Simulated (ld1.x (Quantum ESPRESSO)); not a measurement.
## Pseudopotential generation for Th (Z = 90): PAW, PBE, scalar-relativistic.

```
Element                 : thorium (Th)
Generator               : ld1.x (Quantum ESPRESSO) 7.5
Type                    : PAW
Functional              : PBE
Relativity              : scalar-relativistic
Frozen core             : [Xe] 4f14 5d10
Valence charge          : 12
Reference configuration : 5f0 6s2 6p6 6d2 7s2 7p0
Partial waves           : 6s (bound): rcut 1.95, rcutus 2.25 bohr; 7s (bound): rcut 1.95, rcutus 2.25 bohr; 6p (bound): rcut 3.05, rcutus 3.80 bohr; 7p (bound, empty): rcut 3.05, rcutus 3.80 bohr; 6d (bound): rcut 2.20, rcutus 3.00 bohr; 6d channel at 0.45 Ry: rcut 2.20, rcutus 3.00 bohr; 5f (bound, empty): rcut 1.30, rcutus 1.50 bohr; 5f channel at 3.1 Ry: rcut 1.30, rcutus 1.50 bohr
Local potential         : all-electron potential smoothed inside 2.60 bohr (lloc = -1)
Core correction         : Bessel-smoothed model core inside 1.25 bohr
Augmentation charge     : BESSEL, radius 1.30 bohr
```

Q: Is the overlap operator S = 1 + Σ q|β⟩⟨β| positive definite (Bessel basis up to 400 Ry)?

A: No: its lowest eigenvalue is -0.338, in the p channel, so the generalised eigenproblem breaks down once the basis is large enough.

Test run stopped at test 1 of 7 (negative rho).

The ghost test of this file was not conclusive. Its overlap operator is not positive definite in a basis up to 400 Ry (lowest eigenvalue p -0.34), so the file is unfit for use: the generalised eigenproblem breaks down once the basis is large enough, and its test numbers describe a broken file.

Cost: the calculation behind this needed 1.8 s of wall time on one thread (processor not recorded).
